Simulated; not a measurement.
The numbers below are computed, except where a source is named.
Ac IV, configuration [Hg] 6p5 7s1 (not the ground configuration). Code: a radial shooting solver on a logarithmic mesh with Libxc functionals. Model: Dirac Kohn-Sham, PW91, spin-unpolarised, spherical densities, point nucleus; open shells fill j = l - 1/2 first.

Normalised radial functions P(r) = r R(r) (large component), r in bohr:

```
   r/bohr * 6s1/2, o 6p1/2 (the largest magnitude, 0.928, reaches the edge; | marks zero, & curves that meet)
0.0009017                             o *
 0.001232                             o *
 0.001683                             o *
 0.002299                             |o *
 0.003141                             |o *
 0.004291                             |o *
 0.005862                             | o *
 0.008009                             | o*
  0.01094                             | *o
  0.01495                             |*  o
  0.02042                           * |    o
   0.0279                         *   |    o
  0.03811                        *    |   o
  0.05207                         *   |o
  0.07113                          o  |*
  0.09718                      o      |      *
   0.1328                        o    |     *
   0.1814                           * |  o
   0.2478                   *         |        o
   0.3385                        *    |    o
   0.4662                    o        |         *
   0.6369               o             |             *
   0.8701                          * o|
    1.189     *                       |                  o
    1.624  *                          |                         o
    2.218             *               |                  o
    3.031                        *    |       o
     4.14                            *| o
    5.656                             &
    7.728                             &
    10.56                             &
```

6s1/2: eigenvalue -65.596 eV, 5 radial nodes at r = 0.0163, 0.0667, 0.171, 0.380, 0.836 bohr, <r> = 1.58 bohr, 90 % of the charge inside 2.23 bohr. 6p1/2: eigenvalue -49.789 eV, 4 radial nodes at r = 0.0553, 0.163, 0.382, 0.881 bohr, <r> = 1.75 bohr, 90 % of the charge inside 2.50 bohr.

Time and hardware: the calculation behind this took 0.29 s (wall time) on one thread (processor not recorded).
